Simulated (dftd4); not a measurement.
disilazane (H$_{7}$NSi$_{2}$), singlet, at a GFN2-xTB geometry.

dftd4 was given this input:
```
$ dftd4 mol.xyz --func bp86 --charge 0 --json dftd4.json --noedisp --property

# file mol.xyz
10

Si     1.49303295    -0.29467355     0.37775681
N      0.07177708    -0.11245754    -0.59500001
Si    -1.52266963     0.35803387    -0.10940318
H      2.60085977    -0.44841929    -0.56612732
H      1.61644865     0.91435503     1.18804151
H      1.41022821    -1.47096761     1.25316965
H      0.11743383    -0.57014488    -1.49085173
H     -2.18929653    -0.69189990     0.67169837
H     -2.25767966     0.60314487    -1.35098125
H     -1.38552039     1.56409001     0.70310006
```

Task: What dispersion energy does D4 for bp86 (dftd4) give?

Result: -6.03 kcal/mol

Task: What is the computed partial charges in atom order (D4 for bp86)?

Result: Si1 0.07, N2 -0.58, Si3 0.07, H4 0.03, H5 0.04, H6 0.03, H7 0.22, H8 0.03, H9 0.03, H10 0.04
